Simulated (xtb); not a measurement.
C4H12Al2F2, singlet, geometry from GFN2-xTB (such geometries of metal compounds can be far from the true shape). Base run: GFN2-xTB (xtb 6.7.1).

Here is a job for xtb.
```
$ xtb mol.xyz --gfn 2 --json

# file mol.xyz
20

Al     1.43967020    -0.01362501     0.01949163
Al    -1.43920895     0.01310938    -0.01903581
F      0.01185166     1.16685794     0.00427857
C      2.18634289    -0.02659944     1.85547841
H      1.90740165    -0.91763179     2.42783060
H      1.87060456     0.83335597     2.45563752
H      3.27852063    -0.00364946     1.83399262
C      2.15181892    -0.01433192    -1.83067662
H      2.83795678    -0.84446631    -2.01856663
H      2.71063360     0.89545855    -2.06741760
H      1.35376688    -0.09271528    -2.57861186
F     -0.01174692    -1.16724441     0.00113466
C     -2.15999064     0.02046430     1.82763452
H     -2.81557277    -0.83147543     2.02728951
H     -2.75395315     0.91251426     2.04490408
H     -1.36377841    -0.01508398     2.58074139
C     -2.17870622     0.02134050    -1.85800141
H     -1.96334345    -0.89847893    -2.41182548
H     -1.79947209     0.84437633    -2.47308341
H     -3.26649274     0.12273712    -1.84214460
```

Each row names what was changed in the base input (with any setting that the change needs).

```tsv
change	ΔE vs base (kJ/mol)	HOMO-LUMO gap (eV)	G_solv (kcal/mol)	SCF cycles
base	0.00	5.91	-	13
acc = 0.0001	0.00	5.91	-	22
acc = 1000	0.02	5.92	-	8
alpb = acetonitrile	-28.6	5.91	-7.03	14
alpb = dmso	-34.2	5.92	-8.47	14
etemp = 10000	-29.7	5.95	-	14
etemp = 5000	-0.36	5.91	-	13
```

ALPB and GBSA are two models with their own fitted parameters for each solvent, which aren't always the measured dielectric constant.
